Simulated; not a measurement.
Neutral radon, configuration [Rn] (the NIST ground configuration). Calculated with a radial shooting solver on a logarithmic mesh with Libxc functionals: scalar-relativistic Kohn-Sham, LDA (Slater exchange, Perdew-Wang correlation), spin-unpolarised, spherical densities, point nucleus.

Unscreened Slater integrals over Kohn-Sham orbitals (hartree).

F0(6p,6p): 0.36506
F2(6p,6p): 0.19493
F0(6p,6s): 0.41059
G1(6p,6s): 0.24575
F0(6p,5d): 0.45595
F2(6p,5d): 0.13850
G1(6p,5d): 0.045745
G3(6p,5d): 0.040742
F0(6p,5p): 0.46600
F2(6p,5p): 0.11048
G0(6p,5p): 0.018088
G2(6p,5p): 0.024582
F0(6s,6s): 0.48480
F0(6s,5d): 0.57594
G2(6s,5d): 0.10830
F0(6s,5p): 0.59584
G1(6s,5p): 0.047653
F0(5d,5d): 0.83626
F2(5d,5d): 0.44082
F4(5d,5d): 0.29726
F0(5d,5p): 0.91693
F2(5d,5p): 0.47190
G1(5d,5p): 0.58225
G3(5d,5p): 0.36474
F0(5p,5p): 1.0318
F2(5p,5p): 0.55673

Timing: the calculation behind this took 0.18 s on one thread (processor not recorded).
